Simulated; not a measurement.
Reactions of C2H5NSe (`CN=C[SeH]`).

Gas-phase electronic energies from the program, PBE0-D4/def2-TZVP geometries. CBS: MP2 limit from def2 TZ/QZ plus the TZ coupled-cluster correction, frozen cores. Double bonds are as drawn, so ΔE can hold a change between cis and trans. Functionals use def2-TZVPP. B3LYP here is the variant with VWN-RPA as its local correlation; programs differ in this. For Ga, Se outer-core shells are correlated without core-valence functions, which leaves a few kJ/mol of doubt a bond. Scalar relativity is left out up to krypton. Each species was taken in one conformer, which may not be the lowest. Close contacts that the SMILES don't draw, and that count in the energies: Se···B 2.28 Å in `C#CB[SiH2][SeH]`.

```json
{"reaction": "`C/N=C/[SeH]` → `CNC=[Se]`", "B3LYP-D4 (kcal/mol)": "-13.6", "ωB97X-V (kcal/mol)": "-12.7", "B2PLYP (kcal/mol)": "-13.7", "CCSD(T)/CBS(def2) (kcal/mol)": "-13.9"}
{"reaction": "`C/N=C/[SeH]` + `C=C(O)[SiH3]` → `C=C([SiH3])OC` + `N=C[SeH]`", "B3LYP-D4 (kcal/mol)": "3.3", "ωB97X-V (kcal/mol)": "3.2", "B2PLYP (kcal/mol)": "3.6", "CCSD(T)/CBS(def2) (kcal/mol)": "3.8"}
{"reaction": "`C/N=C/[SeH]` + `[F][GaH2]` → `[F][GaH][SeH]` + `C=NC`", "B3LYP-D4 (kcal/mol)": "-31.0", "ωB97X-V (kcal/mol)": "-31.4", "B2PLYP (kcal/mol)": "-31.8", "CCSD(T)/CBS(def2) (kcal/mol)": "-33.1"}
{"reaction": "`C/N=C/[SeH]` → `C1NC[Se]1`", "B3LYP-D4 (kcal/mol)": "11.6", "ωB97X-V (kcal/mol)": "6.4", "B2PLYP (kcal/mol)": "10.6", "CCSD(T)/CBS(def2) (kcal/mol)": "7.2"}
{"reaction": "`C/N=C/[SeH]` → `CC(=N)[SeH]`", "B3LYP-D4 (kcal/mol)": "-10.0", "ωB97X-V (kcal/mol)": "-10.2", "B2PLYP (kcal/mol)": "-10.0", "CCSD(T)/CBS(def2) (kcal/mol)": "-11.1"}
{"reaction": "`C/N=C/[SeH]` → `C=NC[SeH]`", "B3LYP-D4 (kcal/mol)": "5.5", "ωB97X-V (kcal/mol)": "4.8", "B2PLYP (kcal/mol)": "5.4", "CCSD(T)/CBS(def2) (kcal/mol)": "4.1"}
{"reaction": "`C/N=C/[SeH]` + `C[SiH2]N` → `N[SiH2]C[SeH]` + `C=NC`", "B3LYP-D4 (kcal/mol)": "5.0", "ωB97X-V (kcal/mol)": "4.1", "B2PLYP (kcal/mol)": "5.3", "CCSD(T)/CBS(def2) (kcal/mol)": "3.2"}
{"reaction": "`C/N=C/[SeH]` + `C#CB[SiH2]C` → `C#CB[SiH2][SeH]` + `C/C=N/C`", "B3LYP-D4 (kcal/mol)": "-16.1", "ωB97X-V (kcal/mol)": "-17.1", "B2PLYP (kcal/mol)": "-16.5", "CCSD(T)/CBS(def2) (kcal/mol)": "-19.0"}
{"reaction": "`C/N=C/[SeH]` + `[CH3][Al]([OH])[SiH2]O` → `C/N=C\\[Se]C` + `[OH][AlH][SiH2]O`", "B3LYP-D4 (kcal/mol)": "9.3", "ωB97X-V (kcal/mol)": "9.5", "B2PLYP (kcal/mol)": "9.6", "CCSD(T)/CBS(def2) (kcal/mol)": "8.9"}
{"reaction": "`C/N=C/[SeH]` + `C=CCO` → `C=C([SeH])CO` + `C=NC`", "B3LYP-D4 (kcal/mol)": "4.1", "ωB97X-V (kcal/mol)": "3.1", "B2PLYP (kcal/mol)": "4.1", "CCSD(T)/CBS(def2) (kcal/mol)": "2.4"}
```

Largest T1 diagnostic: 0.016, for `CNC=[Se]`.

Wall times of runs on species here (4 to 13 atoms): PBE0-D4/def2-TZVPP single point (21 runs), 1.4 to 4.9 s each on 2 to 4 threads; B3LYP-D4/def2-TZVPP single point (21 runs), 1.9 to 7.5 s each on 2 to 4 threads; wB97X-V/def2-TZVPP single point (21 runs), 3.3 to 12 s each on 2 to 4 threads; PBE0-D4/def2-TZVP relaxation (21 runs), 9.5 to 65 s each on 2 to 4 threads; PBE0-D4/def2-TZVP vibrational analysis (14 runs), 27 s to 3.4 min each on 2 to 4 threads; CCSD(T)/def2-TZVPP single point (21 runs), 6.5 s to 5.3 min each on 2 to 4 threads, plus one NVIDIA H100 GPU for one of the runs. They ran on various AMD EPYC, Arm Neoverse and Intel Xeon processors (where recorded). Some hosts and some GPUs were shared, so the times are rough. The program was a development build.
